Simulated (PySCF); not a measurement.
CH7NOSi2, SMILES [SiH2]1O[SiH2]NC1. Heavy atoms are numbered as in [CH2:1]1[NH:2][SiH2:3][O:4][SiH2:5]1. Hydrogens are named by the atom that carries them.

Geometry optimised at TPSSh-D3(BJ)/def2-SVP. The structure was generated by enumeration, and PubChem lists no compound with its InChIKey, so it may never have been made. One conformer was computed; it need not be the lowest.

Method: M06-2X/def2-TZVP (PySCF).

ESP charges are fitted to the potential on shells at 1.4 to 2.0 van der Waals radii. Atomic charges (e), one atom of each kind:

```tsv
atom	IAO	ESP fit	Mulliken	Löwdin	meta-Löwdin
C1 (CH2)	-0.45	-0.17	-0.33	-0.44	-0.35
N2 (NH)	-0.72	-0.58	-0.51	-0.13	-0.62
Si3 (SiH2)	1.16	0.55	0.52	0.12	1.00
O4	-0.91	-0.41	-0.50	-0.04	-0.85
Si5 (SiH2)	1.05	0.48	0.45	0.24	0.89
H on C1	0.14	0.09	0.14	0.13	0.11
H on N2	0.26	0.32	0.23	0.17	0.23
H on Si3	-0.17	-0.10	-0.04	-0.05	-0.13
H on Si5	-0.15	-0.08	-0.03	-0.04	-0.12
```

Computed Mayer and Wiberg (Löwdin basis) orders of the bonds:
| bond | Mayer | Wiberg |
|---|---|---|
| C1–N2 | 0.91 | 1.36 |
| N2–Si3 | 1.11 | 1.40 |
| Si3–O4 | 1.08 | 1.49 |
| C1–Si5 | 0.96 | 1.08 |
| O4–Si5 | 1.09 | 1.50 |
